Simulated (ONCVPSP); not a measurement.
**How hard is this scandium ONCV potential?**

```json
{
 "Element": "Sc (Z = 21)",
 "Generator": "ONCVPSP 4.0.1",
 "Type": "optimised norm-conserving Vanderbilt (ONCV)",
 "Functional": "LDA (Perdew-Wang 92)",
 "Relativity": "scalar-relativistic",
 "Frozen core": "[Ne]",
 "Valence charge": "11",
 "Reference configuration": "3s2 3p6 3d1 4s1.5 (charge +0.5)",
 "Partial waves": "3s+4s: rc 2.10 bohr, ncon 3, nbas 7, qcut 7.4 1/bohr, 3 projectors, debl 3.5 Ha; 3p: rc 1.35 bohr, ncon 5, nbas 9, qcut 9.2 1/bohr, 1 projector; 3d: rc 2.95 bohr, ncon 3, nbas 8, qcut 6.2 1/bohr, 2 projectors, debl 0.7 Ha",
 "Local potential": "polynomial inside 1.35 bohr (lpopt 5, dvloc0 -1 Ha)",
 "Core correction": "Teter function, fcfact 3.25, rcfact 1.15"
}
```

Q: For each optimised wave give the share of its norm inside rc, the residual kinetic energy above qcut (Ha) and the cutoffs (Ha) for errors of 10, 1, 0.1 and 0.01 mHa per electron.

A:

| wave | norm inside rc | residual KE | 10 mHa | 1 mHa | 0.1 mHa | 0.01 mHa |
| --- | --- | --- | --- | --- | --- | --- |
| 3s | 0.981 | 4.9e-09 | 4.9 | 12.6 | 16.9 | 20.2 |
| 4s | 0.104 | 3.8e-09 | 3.7 | 9.8 | 15.7 | 19.4 |
| s projector 3 | 0.130 | 4.3e-07 | 11.1 | 18.3 | 22.2 | 24.9 |
| 3p | 0.697 | 1.5e-05 | 12.6 | 23.1 | 35.3 | 53.4 |
| 3d | 0.879 | 1.5e-08 | 10.1 | 12.4 | 14.3 | 15.8 |
| d projector 2 | 0.174 | 8.6e-08 | 10.1 | 12.8 | 14.9 | 16.4 |

The occupied waves need 23 Ha and 35 Ha for 1 and 0.1 mHa.

Timing: the ONCVPSP run behind this took 4.7 s of wall time on one thread (processor not recorded).
